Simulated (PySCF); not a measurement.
Job file and geometry (Å, from GFN2-xTB) of an NMR shielding run on SMILES CCN([SiH2]C#N)C(C)=O, C5H10N2OSi, PySCF 2.14.0, density-fitted response routines, GIAO PBE0/pcSseg-1 NMR shielding, non-relativistic, gas phase; density fitting, a coarse starting grid and PySCF grid level 2 are the driver's defaults:

```
$ OMP_NUM_THREADS=1 python probes_run.py task.json out

{"job": {"kind": "nmr", "xc": "PBE0", "basis": "pcSseg-1"}, "charge": 0, "multiplicity": 1}
C      1.881596    -0.025060     0.932258
C      1.277870    -0.453268    -0.402936
N     -0.065899     0.041614    -0.556766
Si    -0.591395     1.638197    -1.122811
C     -1.260587     2.597691     0.328783
N     -1.640386     3.200065     1.224960
C     -1.187115    -0.587466    -0.192204
C     -1.174427    -1.984517     0.348730
O     -2.220558     0.061260    -0.356271
H      1.895981     1.060270     1.000460
H      2.898536    -0.398531     1.019720
H      1.293194    -0.409752     1.762099
H      1.877264    -0.046003    -1.220576
H      1.280587    -1.543276    -0.488896
H      0.703966     2.266180    -1.432884
H     -1.454944     1.581409    -2.287324
H     -0.797451    -2.673117    -0.406433
H     -0.536902    -2.048768     1.227798
H     -2.189132    -2.267677     0.614831
```

**Question.** Write the output of this run.

**Answer.** 
```
coarse grid: 16464 points
cycle   1  E = -669.9631104377  dE =  1.227e+00  |g| = 8.732e-01  |ddm| = 3.922e+00
cycle   2  E = -669.4407476715  dE =  5.224e-01  |g| = 1.825e+00  |ddm| = 2.242e+00
cycle   3  E = -670.1091357344  dE = -6.684e-01  |g| = 2.434e-01  |ddm| = 1.728e+00
cycle   4  E = -670.1208536035  dE = -1.172e-02  |g| = 8.523e-02  |ddm| = 2.336e-01
cycle   5  E = -670.1221769855  dE = -1.323e-03  |g| = 2.943e-02  |ddm| = 7.052e-02
cycle   6  E = -670.1223492420  dE = -1.723e-04  |g| = 9.246e-03  |ddm| = 2.303e-02
cycle   7  E = -670.1223623098  dE = -1.307e-05  |g| = 4.814e-03  |ddm| = 7.365e-03
cycle   8  E = -670.1223671403  dE = -4.830e-06  |g| = 7.663e-04  |ddm| = 3.119e-03
final grid: 154880 points
cycle   9  E = -670.1828808410  dE = -3.564e-05  |g| = 1.332e-02  |ddm| = 3.556e-02
cycle  10  E = -670.1827902205  dE =  9.062e-05  |g| = 2.543e-02  |ddm| = 2.720e-02
cycle  11  E = -670.1829155157  dE = -1.253e-04  |g| = 3.140e-03  |ddm| = 1.971e-02
cycle  12  E = -670.1829176154  dE = -2.100e-06  |g| = 3.832e-04  |ddm| = 2.385e-03
cycle  13  E = -670.1829176272  dE = -1.179e-08  |g| = 3.140e-04  |ddm| = 4.271e-04
cycle  14  E = -670.1829176466  dE = -1.940e-08  |g| = 8.198e-05  |ddm| = 2.013e-04
cycle  15  E = -670.1829176481  dE = -1.444e-09  |g| = 2.321e-05  |ddm| = 7.360e-05
cycle  16  E = -670.1829176482  dE = -1.048e-10  |g| = 5.210e-06  |ddm| = 1.990e-05
converged SCF energy = -670.1829176482

GIAO shielding tensors (ppm)
atom      isotropic    diamagn.    paramagn.     s11        s22        s33       span
  0 C      167.434     250.203     -82.769    150.017    165.849    186.436     36.419
  1 C      144.938     246.152    -101.214    124.466    140.366    169.982     45.516
  2 N      120.206     336.497    -216.291     24.760    145.097    190.762    166.002
  3 Si     431.975     880.558    -448.583    391.853    419.654    484.418     92.566
  4 C       62.478     263.647    -201.169    -52.222    -47.806    287.461    339.684
  5 N      -85.290     338.861    -424.151   -291.287   -265.572    300.987    592.275
  6 C        3.271     252.638    -249.367    -65.970    -23.339     99.122    165.093
  7 C      167.200     251.237     -84.037    154.721    157.117    189.762     35.041
  8 O     -118.614     405.111    -523.725   -358.865   -200.291    203.314    562.179
  9 H       30.258      32.168      -1.910     26.026     29.550     35.198      9.172
 10 H       30.661      29.462       1.199     26.431     27.198     38.353     11.922
 11 H       30.450      32.693      -2.243     26.627     29.847     34.877      8.250
 12 H       28.536      31.355      -2.819     23.754     27.990     33.864     10.110
 13 H       28.544      32.418      -3.873     24.344     28.544     32.744      8.400
 14 H       27.330      30.361      -3.031     24.284     26.409     31.296      7.012
 15 H       26.745      28.693      -1.948     23.635     24.292     32.306      8.671
 16 H       29.504      29.723      -0.220     25.429     28.498     34.584      9.155
 17 H       29.599      31.564      -1.965     25.179     29.984     33.634      8.455
 18 H       29.297      28.365       0.932     24.940     27.711     35.240     10.300
```

**Question.** Turn these shieldings into chemical shifts. Chemical shifts δ = σref − σ; TMS for ¹³C (186.93 ppm) and ²⁹Si (349.16 ppm) and ¹H (31.72 ppm); NH3 for ¹⁵N (267.73 ppm); ¹⁷O (336.08 ppm) against H2O, all at this level.

**Answer.** Averaging equivalent atoms: C 6: 183.7; C 4: 124.4; C 1: 42.0; C 7: 19.7; C 0: 19.5; N 5: 353.0; N 2: 147.5; Si 3: -82.8; O 8: 454.7; H 14/15: 4.68; H 12/13: 3.18; H 16/17/18: 2.25; H 9/10/11: 1.26 ppm. Unscaled 17O shifts of doubly bonded oxygen tend to come out too high, by tens of ppm or more. Experimental scales use liquid or dissolved standards, which lie at an offset from isolated NH3 (liquid NH3: subtract about 20 ppm) and H2O (liquid H2O: subtract about 36 ppm). Unscaled 15N shifts of sp2 nitrogen come out 20 to 40 ppm too high even then.

Size and cost of the density-fitted run: 210 basis functions, 93 s wall time on 1 thread of an Arm Neoverse N1, shared host; peak memory 1 GiB.
